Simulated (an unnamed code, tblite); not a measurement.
Cost and result up the ladder for Hf(C5H4Me)2(CCH)2 (C₁₆H₁₆Hf) (33 atoms). The state is a singlet with charge 0. Geometry: PBE-D4/def2-SVP.

```xyz
33

Hf   -0.1819    0.2236   -0.1557
C    -0.1241   -2.0446   -1.3580
C    -1.3282   -2.9385   -1.3618
C     0.1930   -1.0392   -2.3273
C     1.4232   -0.4220   -1.9601
C     1.8822   -1.0452   -0.7559
C     0.9327   -2.0454   -0.3941
H    -1.6033   -3.2376   -0.3317
H    -1.1313   -3.8632   -1.9454
H    -2.1992   -2.4258   -1.8141
H    -0.4255   -0.7798   -3.1946
H     1.9336    0.3776   -2.5114
H     2.8111   -0.8148   -0.2194
H     0.9861   -2.6972    0.4855
C     1.0096    1.7409    1.5176
C     1.7666    1.1820    2.6868
C     1.5321    2.0320    0.2202
C     0.4894    2.5970   -0.5779
C    -0.6846    2.6733    0.2304
C    -0.3699    2.1336    1.5092
H     1.1284    0.5080    3.2904
H     2.1215    2.0008    3.3487
H     2.6582    0.6109    2.3610
H     2.5693    1.8661   -0.0975
H     0.5758    2.9249   -1.6216
H    -1.6627    3.0483   -0.0894
H    -1.0639    2.0204    2.3506
C    -2.1084    0.4933   -1.2086
C    -3.2236    0.5785   -1.7453
H    -4.2051    0.6538   -2.1971
C    -0.8311   -0.8587    1.6657
C    -1.2453   -1.4636    2.6666
H    -1.6248   -1.9896    3.5342
```

The unnamed code on 2 threads of AMD EPYC 7R13 on a shared host and a share (18 GiB) of an NVIDIA H100 80GB HBM3; xTB runs through tblite. Times are rough, summed over both states, and most runs start from the orbitals of an earlier one. CAM-B3LYP-D4/def2-TZVP serves as the yardstick here, not as an exact answer. The other state is a doublet.

In the def2 sets Hf takes a core potential; there is no spin–orbit coupling. The xTB rows come from tblite. Single mean-field runs in def2-TZVP are fitted with def2-universal-jkfit.

Raw xTB energies of ions are shifted by several eV.

```json
{"level": "GFN1-xTB", "functions": "105", "wall time": "-", "vertical IE (eV)": "12.93", "difference from CAM-B3LYP-D4/def2-TZVP (eV)": "4.69"}
{"level": "GFN2-xTB", "functions": "89", "wall time": "-", "vertical IE (eV)": "11.67", "difference from CAM-B3LYP-D4/def2-TZVP (eV)": "3.43"}
{"level": "PBE-D4/def2-TZVP (with forces)", "functions": "632", "wall time": "30 s", "vertical IE (eV)": "7.61", "difference from CAM-B3LYP-D4/def2-TZVP (eV)": "-0.63"}
{"level": "CAM-B3LYP-D4/def2-TZVP (with forces)", "functions": "632", "wall time": "34 s", "vertical IE (eV)": "8.24", "difference from CAM-B3LYP-D4/def2-TZVP (eV)": "0.00"}
{"level": "PBE0-D4/def2-TZVP", "functions": "632", "wall time": "36 s", "vertical IE (eV)": "7.94", "difference from CAM-B3LYP-D4/def2-TZVP (eV)": "-0.30"}
```
